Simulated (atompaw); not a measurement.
## Rb PAW (atompaw): all-electron and pseudo phase curves

```
Element                 : Rb
Generator               : atompaw 4.2.0.5
Type                    : PAW
Functional              : PBE
Relativity              : scalar-relativistic
Frozen core             : [Ar] 3d10
Valence charge          : 9
Reference configuration : 4s2 4p6 4d0 5s0 5p0 (charge +1)
Partial waves           : 4s (bound); 5s (bound, empty); 4p (bound); 5p (bound, empty); 4d (bound, empty); 4d channel at 0.1 Ry
Local potential         : troulliermartins scheme with l = 3 at 0 Ry, radius 2.20 bohr
Core correction         : smooth core density matched at 2.10 bohr
Augmentation charge     : besselshape compensation charge, radius 2.20 bohr; PAW radius 3.00 bohr; waves and projectors: bloechl
```

The phase is arctan(r·u′/u) with u = r·R(r), unwrapped; energies in Ry, scanned from -5 to 5 Ry. A pole is an energy at which the radial function vanishes at the test radius. The pseudo phase is shifted by a multiple of π to meet the all-electron one at the reference energy, and phase errors are pseudo minus all-electron; the curves can meet again beyond the range given. Levels narrower than the energy grid can be missing from the lists of poles.

| channel | radius (bohr) | reference energy (Ry) | poles, all-electron | poles, pseudo | unbroken range about the reference energy with phases within 0.05 rad | phase error 1 Ry above the reference energy (rad) |
| --- | --- | --- | --- | --- | --- | --- |
| s | 3.02 | -0.44 | -2.69, 2.36 | -2.69, 1.59, 4.24 | below 0.9 | -0.043 |
| p | 3.02 | -0.26 | -1.40, 3.38 | -1.40, 3.04 | below 3.6 | -0.019 |
| d | 3.02 | -0.27 | 0.59 | 0.58, 1.07 | below 0.8 | -0.015 |

Phases in the s channel:

| E (Ry) | all-electron | pseudo |
| --- | --- | --- |
| -5.00 | 1.400 | 1.399 |
| -4.76 | 1.393 | 1.392 |
| -4.52 | 1.386 | 1.385 |
| -4.28 | 1.377 | 1.377 |
| -4.04 | 1.367 | 1.366 |
| -3.80 | 1.354 | 1.353 |
| -3.56 | 1.336 | 1.334 |
| -3.32 | 1.306 | 1.304 |
| -3.08 | 1.233 | 1.231 |
| -2.84 | 0.053 | 0.047 |
| -2.60 | -1.663 | -1.663 |
| -2.36 | -1.748 | -1.749 |
| -2.12 | -1.789 | -1.790 |
| -1.88 | -1.822 | -1.823 |
| -1.64 | -1.855 | -1.857 |
| -1.40 | -1.895 | -1.897 |
| -1.16 | -1.946 | -1.947 |
| -0.92 | -2.016 | -2.017 |
| -0.68 | -2.121 | -2.122 |
| -0.44 | -2.299 | -2.299 |
| -0.20 | -2.628 | -2.631 |
| 0.04 | -3.208 | -3.228 |
| 0.28 | -3.813 | -3.851 |
| 0.52 | -4.170 | -4.212 |
| 0.76 | -4.360 | -4.406 |
| 1.00 | -4.472 | -4.524 |
| 1.24 | -4.546 | -4.609 |
| 1.48 | -4.598 | -4.680 |
| 1.72 | -4.638 | -4.754 |
| 1.96 | -4.669 | -4.862 |
| 2.20 | -4.696 | -5.133 |
| 2.44 | -4.720 | -6.660 |
| 2.68 | -4.742 | -7.492 |
| 2.92 | -4.762 | -7.657 |
| 3.16 | -4.783 | -7.729 |
| 3.40 | -4.804 | -7.771 |
| 3.64 | -4.827 | -7.802 |
| 3.88 | -4.853 | -7.825 |
| 4.12 | -4.883 | -7.845 |
| 4.36 | -4.921 | -7.862 |
| 4.60 | -4.972 | -7.878 |
| 4.84 | -5.046 | -7.894 |

Run time: the atompaw run behind this took 9.2 s (wall time) on one thread (processor not recorded).
